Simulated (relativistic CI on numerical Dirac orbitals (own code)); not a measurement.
**Ac60+: sensitivity of the levels to the model**

Base calculation: Dirac-Coulomb-Breit CI, KLI orbitals optimised for each configuration, model QED, unscaled Slater integrals.

Configurations in the expansion (outside the closed core [Ar]): 3d10 4s, 3d10 4p, 3d10 4d, 3d10 4f, 3d10 5s, 3d10 5p, 3d10 5d, 3d10 5f, 3d10 5g, 3d10 6s, 3d9 4s2, 3d10 6p, 3d10 6d, 3d10 6f, 3d9 4s 4p, 3d10 7s, 3d9 4s 4d, 3d10 8s, 3d9 4s 4f, 3d9 4s 5s, 3d9 4s 5p, 3d9 4s 5d, 3d9 4s 5f. Double excitations out of closed p, d and f shells are left out; levels of such configurations are missing from the list, as are those of other unlisted configurations, and high levels can miss mixing partners.

The lowest level and the first level of each name with at least 55 % of one term (blank where a level has no safe partner in the second run):

```csv
Level,Base (eV),Shift (eV)
3d10 4s 2S_1/2,0.00,0.00
3d10 4p 2P°_1/2,137.53,+2.78
3d10 4p 2P°_3/2,407.67,+2.65
3d10 4d 2D_3/2,609.40,+3.28
3d10 4d 2D_5/2,665.42,+3.15
3d10 4f 2F°_5/2,877.38,+3.28
3d10 4f 2F°_7/2,893.74,+3.22
3d10 5s 2S_1/2,1658.60,+1.67
3d10 5p 2P°_1/2,1726.14,+2.99
3d10 5p 2P°_3/2,1854.56,+2.91
3d10 5d 2D_3/2,1951.75,+3.22
3d10 5d 2D_5/2,1979.20,+3.16
3d10 5f 2F°_5/2,2074.05,+3.22
3d10 5f 2F°_7/2,2083.24,+3.19
```

At this charge energies of transitions that change n are usually good to better than 1 %, and those within a shell (Δn = 0) to a few per cent.

(1) One thing was changed in a second run, which moved the levels as shown. Which?
A. QED terms removed
B. configuration mixing switched off
C. Breit term removed

Answers

(1) A. QED terms removed. QED shifts follow the density of s (and p1/2) electrons at the nucleus, so configurations move by their count of such electrons; where none moves, the smaller shifts of p3/2 electrons and of j = l + 1/2 against j = l − 1/2 set the pattern.

LS names give the leading component of a level, which can be under half, so a name can repeat, a term be missing and a line seem to break the LS rules.

Timing: of two timed runs behind this, the shorter took 0.72 s of wall time and the longer 1.2 s, on one thread of Intel Xeon Platinum 8559C (Emerald Rapids). The hosts were shared with other jobs, which can slow a run.
